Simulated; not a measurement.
Reaction (ligand exchange at the In–C bond): `BB[CH2][InH2]` + H–F → `[F][InH2]` + `BBC`

Gas-phase electronic energies from the program, PBE0-D4/def2-TZVP geometries. CCSD(T)/CBS adds triple-zeta CCSD(T) − MP2 to the extrapolated MP2 energy (def2 sets, frozen cores). This one scheme is used for every species. DFT in def2-TZVPP. B3LYP here is the variant with VWN-RPA as its local correlation; programs differ in this. HSE06 is defined as in plane-wave codes. Elements past krypton have def2 core potentials. For In outer-core shells are correlated without core-valence functions, which leaves a few kJ/mol of doubt a bond. One conformer a species, not always the lowest.

```tsv
level	ΔE (kJ/mol)	difference from CCSD(T)/CBS
LDA (SPW92)	-30.6	12.5
PBE-D4	-51.4	-8.3
revPBE-D4	-54.6	-11.5
BLYP-D4	-73.4	-30.3
r2SCAN-D4	-60.5	-17.4
B97M-V	-71.3	-28.2
PBE0-D4	-50.1	-7.0
B3LYP-D4	-70.6	-27.5
r2SCANh-D4	-58.6	-15.5
r2SCAN0-D4	-56.3	-13.2
BHLYP-D4	-73.0	-29.9
CAM-B3LYP-D4	-77.4	-34.3
ωB97X-V	-71.3	-28.2
ωB97M-V	-58.8	-15.7
B2PLYP	-69.2	-26.1
PBE	-59.1	-16.0
BLYP	-89.0	-45.9
r2SCAN	-62.3	-19.2
PBE0	-56.8	-13.7
B3LYP	-83.2	-40.1
r2SCANh	-60.6	-17.5
r2SCAN0	-58.6	-15.5
HSE06	-56.1	-13.0
BHLYP	-85.6	-42.5
CAM-B3LYP	-84.5	-41.4
LC-ωPBE	-72.8	-29.7
HF/def2-SVP	-113.2	-70.1
MP2/def2-SVP	-63.5	-20.4
CCSD/def2-SVP	-71.6	-28.5
CCSD(T)/def2-SVP	-63.8	-20.7
HF/def2-TZVPP	-107.6	-64.5
MP2/def2-TZVPP	-34.5	8.6
CCSD/def2-TZVPP	-52.3	-9.2
CCSD(T)/def2-TZVPP	-43.1	0.0
HF/def2-QZVPP	-109.5	-66.4
MP2/def2-QZVPP	-35.2	7.9
SCS-MP2/def2-QZVPP	-52.2	-9.1
HF/CBS(def2)	-109.8	-66.7
MP2/CBS(def2)	-34.5	8.6
CCSD/CBS(def2)	-52.3	-9.2
CCSD(T)/CBS	-43.1	0
```

Largest T1 diagnostic among the species: 0.016.

Leaving LDA and LC-ωPBE aside and taking each functional with its dispersion term where it has one, the values, not all of them listed here, spread over 29.7 kJ/mol, from CAM-B3LYP-D4 to PBE-QIDH. LDA lies +28.6 kJ/mol from PBE without D4. At CCSD(T), def2-SVP lies −20.7 kJ/mol from the extrapolated value and def2-TZVPP −0.0 kJ/mol. In def2-TZVPP, CCSD(T) changes the Hartree–Fock value by +64.5 kJ/mol (the triples alone add +9.1 kJ/mol) and MP2 changes it by +73.1 kJ/mol.

CCSD(T)/CBS has its own doubt, a few kJ/mol and more with outer-core shells, so smaller differences from it don't rank the levels.

Wall-clock times of runs on species here (2 to 11 atoms): CCSD(T)/def2-SVP single point (4 runs), 0.15 to 4 s each; PBE-D4/def2-TZVPP single point (4 runs), 0.2 to 2 s each; LC-wPBE/def2-TZVPP single point (2 runs), 1.8 to 2.1 s each; r2SCAN-D4/def2-TZVPP single point (4 runs), 0.5 to 3.5 s each; PBE0-D4/def2-TZVP relaxation (4 runs), 0.76 to 99 s each; PBE0-D4/def2-TZVP vibrational analysis (4 runs), 1.2 s to 1.9 min each. They ran on 2 to 4 threads of Arm Neoverse V1 or Arm Neoverse V2 (where recorded). Some hosts were shared, so the times are rough. The program was a development build.
